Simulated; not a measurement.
Consider the ligand exchange at the Si–C bond: `NC#C[SiH3]` + `[NH2][SnH3]` → `[SiH3][NH][SnH3]` + `C#CN`.

Program: an electronic-structure code. Geometries: PBE0-D4/def2-TZVP. ΔE: electronic, gas phase. CCSD(T)/CBS adds triple-zeta CCSD(T) − MP2 to the extrapolated MP2 energy (def2 sets, frozen cores). This one scheme is used for every species. Functionals use def2-TZVPP. Elements past krypton have def2 core potentials. For Sn outer-core shells are correlated without core-valence functions, which leaves a few kJ/mol of doubt a bond. One conformer a species, not always the lowest.

CCSD(T)/CBS gives -14.9 kJ/mol.

Q: Another level gave -16.9 kJ/mol. Which?
A. BHLYP-D4/def2-TZVPP
B. ωB97X-V/def2-TZVPP
C. r2SCAN/def2-TZVPP
D. PBE/def2-TZVPP

A: A. BHLYP-D4 -16.9, r2SCAN -3.4, ωB97X-V -12.6, PBE 2.2 kJ/mol.

Largest T1 diagnostic among the species: 0.013.

From r2SCAN to r2SCAN0 (25 % exact exchange), in def2-TZVPP and without D4, ΔE moves by −4.3 kJ/mol. Leaving LDA and LC-ωPBE aside and taking each functional with its dispersion term where it has one, the values, not all of them listed here, spread over 16.3 kJ/mol, from BHLYP-D4 to PBE-D4. LDA lies −6.3 kJ/mol from PBE without D4.

CCSD(T)/CBS has its own doubt, a few kJ/mol and more with outer-core shells, so smaller differences from it don't rank the levels.

Wall-clock times of runs on species here (6 to 10 atoms): PBE-D4/def2-TZVPP single point (4 runs), 0.6 to 3.9 s each; PBE0-D4/def2-TZVP vibrational analysis (4 runs), 15 s to 3.2 min each. They ran on 2 threads of Arm Neoverse V1 (where recorded). Some hosts were shared, so the times are rough. The program was a development build.
